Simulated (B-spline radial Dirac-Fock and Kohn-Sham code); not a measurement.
# Relativistic shifts of the levels of Bh⁷⁺

System: bohrium as Bh⁷⁺, configuration 1s2 2s2 2p6 3s2 3p6 3d10 4s2 4p6 4d10 4f14 5s2 5p6 5d10 5f14 6s2 6p6 (predicted ground configuration).

Both columns are ΔSCF binding energies of the configuration average from a radial atomic solver: non-relativistic Hartree-Fock with a point nucleus, and Dirac-Fock with a finite nucleus and the Coulomb interaction alone, averaged over the two j levels with weights 2j+1.

```
shell  Hartree-Fock (eV)  Dirac-Fock (eV)  shift (eV)  shift (%)
   1s           138268.3         170207.6   +31939.30     +23.10
   2s            24965.6          34070.8    +9105.29     +36.47
   2p            24249.2          27441.5    +3192.24     +13.16
   3s             6747.9           9148.5    +2400.68     +35.58
   3p             6387.0           7319.7     +932.72     +14.60
   3d             5719.3           5689.7      -29.66      -0.52
   4s             1949.1           2646.4     +697.31     +35.78
   4p             1772.3           2037.1     +264.81     +14.94
   4d             1442.7           1432.2      -10.53      -0.73
   4f              979.5            907.6      -71.88      -7.34
   5s              539.2            731.7     +192.47     +35.70
   5p              462.4            528.5      +66.12     +14.30
   5d              323.6            315.4       -8.21      -2.54
   5f              148.4            131.2      -17.28     -11.64
   6s              154.9            197.0      +42.14     +27.21
   6p              126.8            138.5      +11.72      +9.24
```

Relativity binds 1s, 2s, 2p, 3s, 3p, 4s, 4p, 5s, 5p, 6s, 6p more strongly, among those listed most of all 2s in relative terms, and 3d, 4d, 4f, 5d, 5f more weakly, because the contracted s and p shells screen the nucleus better.

Values without a named source are computed, but for edge energies of neutral atoms, which are taken from tables.
